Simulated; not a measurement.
Question: Mc, configuration [Rn] 5f14 6d10 7s2 7p3 (a chosen configuration; the ground configuration is not known). Calculated with a radial shooting solver on a logarithmic mesh with Libxc functionals: scalar-relativistic Kohn-Sham, r2SCAN, spin-polarised, spherical densities, finite nucleus; open shells are filled with parallel spins first (spin-orbit coupling, left out, can overturn this in heavy ions); meta-GGA in the generalised Kohn-Sham scheme; Fermi nuclear charge, rms radius 6.1 fm (estimated from 0.836 A^(1/3) + 0.57 fm). Some entries of the table are withheld. Estimate them.

orbital  occ.  eigenvalue (eV)  r(max) (bohr)  <r^2> (bohr^2)
1s up       1        -207056.2       0.004875       0.0001275
1s down     1        -207056.2       0.004875       0.0001275
2s up       1        -42784.81        0.03245        0.001846
2s down     1        -42784.80        0.03245        0.001846
2p up       3        -31479.83        0.03069        0.001989
2p down     3        -31479.81        0.03069        0.001989
3s up       1        -11569.65        0.09454         0.01209
3s down     1        -11569.64        0.09454         0.01209
3p up       3        -8560.280         0.1041         0.01490
3p down     3        -8560.269         0.1041         0.01490
3d up       5        -6832.963        0.08667         0.01283
3d down     5        -6832.954        0.08667         0.01283
4s up       1        -3365.221         0.2100         0.05394
4s down     1        -3365.201         0.2100         0.05394
4p up       3        -2391.502         0.2374         0.06960
4p down     3        -2391.484         0.2374         0.06960
4d up       5        -1732.558         0.2405         0.07531
4d down     5        -1732.538         0.2405         0.07531
4f up       7        -1135.745         0.2025         0.06768
4f down     7        -1135.726         0.2025         0.06768
5s up       1        -901.8481         0.4181          0.2073
5s down     1        -901.7905         0.4181          0.2073
5p up       3        -577.9659         0.4821          0.2813
5p down     3        -577.9241         0.4821          0.2813
5d up       5        -334.8490         0.5288          0.3577
5d down     5        -334.8007         0.5288          0.3577
6s up       1        -178.5060         0.8191          0.8324
6s down     1        -178.3651         0.8191          0.8332
5f up       7        -113.3562         0.5761          0.4975
5f down     7        -113.2862         0.5761          0.4974
6p up       3         -87.5093            (1)             (2)
6p down     3         -87.4757            (3)             (4)
6d up       5         -22.2407          1.252           2.518
6d down     5         -21.9562          1.250           2.419
7s up       1         -19.4748          1.827           4.947
7s down     1         -17.9773          1.792           4.555
7p up       3          -5.1372          2.653           11.70

Answer: 
(1) 6p up r(max) (bohr): 0.9950
(2) 6p up <r^2> (bohr^2): 1.304
(3) 6p down r(max) (bohr): 0.9956
(4) 6p down <r^2> (bohr^2): 1.304

Cost: the run behind this needed 5.7 s of wall time on one thread (processor not recorded).
